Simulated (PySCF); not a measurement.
These 5 structures share the formula C6H12Se. Theory: PBE0-D3(BJ)/def2-SVP geometry optimisation, gas phase (PySCF 2.14.0). One conformer each; no zero-point energy, no entropy. No frequencies were run at this level. Point groups hold within 0.08 Å.

Question: Rank from lowest to highest electronic energy at this level (kJ/mol).
A. `[SeH:1][CH2:2][CH:3]1[CH2:4][CH2:5][CH2:6][CH2:7]1` with H–Se1–C2–C3 70°, Se1–C2–C3–C4 -61°, C2–C3–C4–C5 116°, C3–C4–C5–C6 33°, C4–C5–C6–C7 -42°, C5–C6–C7–C3 36°
B. `[CH2:1]1[CH2:2][CH2:3][CH2:4][Se:5][CH2:6][CH2:7]1` with C7–C1–C2–C3 -73°, C1–C2–C3–C4 57°, C2–C3–C4–Se5 -80°, C3–C4–Se5–C6 78°
C. `[CH3:1][CH2:2][CH2:3][C@@H:4]1[CH2:5][C@H:6]1[SeH:7]` with C1–C2–C3–C4 -63°, C2–C3–C4–C5 160°, C5–C6–Se7–H -77°
D. `[CH3:1][CH2:2][CH2:3][CH2:4][C:5]([CH3:6])=[Se:7]` with C1–C2–C3–C4 61°, C2–C3–C4–C5 59°, C3–C4–C5–C6 65°
E. `[CH2:1]=[C:2]([Se:3][CH3:4])[CH:5]([CH3:6])[CH3:7]` with C1–C2–Se3–C4 4°, C1–C2–C5–C6 -100°

Answer: A (0.0), B (2.8), D (59.6), E (83.0), C (84.2).

As drawn, the highest has a three-membered ring, which the lowest lacks. Neighbours about 10 kJ/mol apart or less ([SeH]CC1CCCC1 and C1CCC[Se]CC1; C=C([Se]C)C(C)C and CCC[C@@H]1C[C@H]1[SeH]) can change places with a better method, another conformer or zero-point energy.

| SMILES | E (Eh) | E rel (kJ/mol) | dipole (D) | point group | A, B, C (MHz) |
| --- | --- | --- | --- | --- | --- |
| [SeH]CC1CCCC1 | -2636.40452 | 0.0 | 1.46 | C1 | 3358, 945.1, 919.0 |
| C1CCC[Se]CC1 | -2636.40343 | 2.8 | 1.74 | C1 | 2603, 1489, 1055 |
| CCCCC(C)=[Se] | -2636.38182 | 59.6 | 2.70 | C1 | 2373, 1075, 839.8 |
| C=C([Se]C)C(C)C | -2636.37291 | 83.0 | 0.73 | C1 | 3293, 1066, 911.6 |
| CCC[C@@H]1C[C@H]1[SeH] | -2636.37243 | 84.2 | 1.36 | C1 | 2829, 910.5, 735.1 |

Run times: 5 timed runs behind this (PBE0-D3(BJ)/def2-SVP geometry optimisation; inputs of 19 atoms) took 59 s to 2.7 min of wall time each (median 83 s), on one thread of Arm Neoverse V1 or Intel Xeon Platinum 8259CL (where recorded). Some hosts were shared with other jobs.
